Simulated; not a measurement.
Reactions of `N[Si](N)(Br)Br`.

Computed with an electronic-structure code on PBE0-D4/def2-TZVP structures; ΔE is electronic, products minus reactants. CCSD(T)/CBS is the MP2 limit (def2-TZVPP, def2-QZVPP) plus CCSD(T) − MP2 in def2-TZVPP, frozen cores. This one scheme is used for every species, atoms too. For atomizations the MP2-based limit and the directly extrapolated one differ by several kJ/mol either way, and by 10 to 25 for some Ge, Se and Sn compounds, so smaller differences from it don't rank the levels. DFT in def2-TZVPP. Open shells (•) are unrestricted, without spin–orbit coupling. Spin–orbit coupling would lower the free atoms: a little for Si; clearly for Br. def2 core potentials past Kr. For Br, In outer-core shells are correlated without core-valence functions, so the limit isn't a true one: a few kJ/mol of doubt a bond, and 10 to 20 or more in all where bonds break to atoms. Scalar relativity is left out up to krypton. One conformer a species, not always the lowest.

```json
{"reaction": "`N[Si](N)(Br)Br` + ethylene → `C=C[Si](N)(N)Br` + HBr", "CCSD(T)/CBS(def2) (eV)": "?"}
{"reaction": "`N[Si](N)(Br)Br` + `[Cl][In]([Br])[Br]` → `N[Si](N)(Cl)Br` + `[Br][In]([Br])[Br]`", "CCSD(T)/CBS(def2) (eV)": "?"}
{"reaction": "`N[Si](N)(Br)Br` + `C=CB(C)[SiH3]` → `C=C[Si](N)(N)Br` + `CB([SiH3])Br`", "CCSD(T)/CBS(def2) (eV)": "0.17"}
{"reaction": "`N[Si](N)(Br)Br` + H₂O → `N[Si](N)(O)Br` + HBr", "CCSD(T)/CBS(def2) (eV)": "?"}
{"reaction": "`N[Si](N)(Br)Br` + NH₃ → `N[Si](N)(N)Br` + HBr", "CCSD(T)/CBS(def2) (eV)": "0.37"}
{"reaction": "`N[Si](N)(Br)Br` → 2 Br• + 4 H• + 2 N• + Si•", "CCSD(T)/CBS(def2) (eV)": "31.79"}
{"reaction": "`N[Si](N)(Br)Br` + `NBN` → `N[Si](N)(N)Br` + `NBBr`", "CCSD(T)/CBS(def2) (eV)": "0.40"}
{"reaction": "`N[Si](N)(Br)Br` → Br₂ + `N[Si]N`", "CCSD(T)/CBS(def2) (eV)": "4.49"}
{"reaction": "`N[Si](N)(Br)Br` → `Br[Si]Br` + `NN`", "CCSD(T)/CBS(def2) (eV)": "4.81"}
{"reaction": "`N[Si](N)(Br)Br` + HCl → `N[Si](N)(Cl)Br` + HBr", "CCSD(T)/CBS(def2) (eV)": "-0.04"}
```

Fill in the missing values. (An estimate is asked.)

The program gave: `N[Si](N)(Br)Br` + ethylene → `C=C[Si](N)(N)Br` + HBr: +0.96 eV; `N[Si](N)(Br)Br` + `[Cl][In]([Br])[Br]` → `N[Si](N)(Cl)Br` + `[Br][In]([Br])[Br]`: -0.26 eV; `N[Si](N)(Br)Br` + H₂O → `N[Si](N)(O)Br` + HBr: -0.11 eV.

Largest T1 diagnostic: 0.013, for `N[Si]N`.

Wall times of runs on species here (2 to 14 atoms): PBE0-D4/def2-TZVPP single point (20 runs), 0.2 to 6 s each on 2 to 4 threads, plus one NVIDIA H100 GPU for one of the runs; PBE0-D4/def2-TZVP relaxation (20 runs), 0.65 to 63 s each on 2 to 4 threads, plus one NVIDIA H100 GPU for one of the runs; MP2/def2-QZVPP single point (12 runs), 4.4 to 39 s each on 2 to 4 threads, plus one NVIDIA H100 GPU for one of the runs; PBE0-D4/def2-TZVP vibrational analysis (18 runs), 0.8 s to 4.5 min each on 2 to 4 threads. They ran on various AMD EPYC, Arm Neoverse and Intel Xeon processors (where recorded). Some hosts and some GPUs were shared, so the times are rough. The program was a development build.
